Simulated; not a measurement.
Question: Charge is removed step by step from the 5s down level of neutral caesium, starting from [Kr] 4d10 5s(up 1, down 1) 5p6 6s1. All-electron calculation, scalar-relativistic Kohn-Sham, PBE, spin-polarised, spherical densities, finite nucleus; open shells are filled with parallel spins first (spin-orbit coupling, left out, can overturn this in heavy ions); Fermi nuclear charge, rms radius 4.8041 fm. Program: a radial shooting solver on a logarithmic mesh with Libxc functionals. At the starting occupation the eigenvalue is -26.660 eV. Estimate the energy to remove one whole electron from this level, the eigenvalue at the end, and how far E(n) bends from a straight line.

Answer: Delta-SCF 31.380 eV; final eigenvalue -36.325 eV; the deviation from the straight line is -1.211 eV at 0.5 electron removed, the largest on the grid computed. Slater's transition state (half an electron removed) gives 31.335 eV. Integrating minus the eigenvalue over the occupation (Janak's theorem) gives 31.387 eV. In this scalar-relativistic scheme the density is built from large components alone, so the theorem holds only approximately. The mean slope of the eigenvalue, de/dn, is 9.67 eV per electron.

Cost: 11 timed runs behind this took 0.21 to 0.23 s of wall time each (median 0.22 s), on one thread (processor not recorded).
